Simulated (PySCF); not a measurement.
## [Ce(ox)]+ at several levels of theory

Computed with PySCF 2.14.0 (density fitting, no spin-orbit coupling) at the geometry relaxed with PBE0:

```xyz
7
[Ce(ox)]+ (singlet in the valence; each metal's 4f electrons, 1 of them, lie in its core potential, out of spins and levels)
Ce    0.0000    0.0000   -0.8885
O     1.2594    0.0000    0.7842
O    -1.2594    0.0000    0.7842
C     0.7849    0.0000    2.0677
C    -0.7849    0.0000    2.0677
O     1.4423    0.0000    3.0454
O    -1.4423    0.0000    3.0454
```

| level | basis | state | HOMO (eV) | gap (eV) | charge on Ce1 (e) | population of f-type functions on Ce1 (polarisation alone where 4f lies in the core) | dipole about the centre of mass (D) | largest force component (eV/Å) |
| --- | --- | --- | --- | --- | --- | --- | --- | --- |
| PBE0 | Ce lcecp-1-SVP with ECP47, O def2-SVP, C def2-SVP | singlet | -11.85 | 4.26 | 1.61 | 0.08 | 12.44 | 0.00 |
| BP86 | the same | singlet | -10.52 | 2.37 | 1.46 | 0.07 | 11.27 | 1.26 |
| PBE0 | Ce lcecp-1-TZVP with ECP47, O def2-TZVP, C def2-TZVP | singlet | -11.83 | 4.29 | 1.75 | 0.10 | 12.83 | 0.55 |

In the lcecp rows the 4f levels are missing from HOMO and gap, and the state counts the valence alone.

Charges are Mulliken's, which hang on the basis. The relaxation used the grid (50, 194), these runs (75, 302) or, all-electron (x2c bases, spin-free X2C Hamiltonian), (99, 590).

(1) What does BLYP with Ce lcecp-1-SVP with ECP47, O def2-SVP, C def2-SVP give here?

An lcecp potential fixes the number of 4f electrons, so in runs with it no electron can move into or out of that shell.

Answers

(1) state singlet, HOMO (eV) -10.26, gap (eV) 2.00, charge on Ce1 (e) 1.43, population of f-type functions on Ce1 (polarisation alone where 4f lies in the core) 0.07, dipole about the centre of mass (D) 11.16, largest force component (eV/Å) 1.38. Time: 6.3 s on 2 threads of Arm Neoverse V2, with other jobs on the host, from an already converged density.
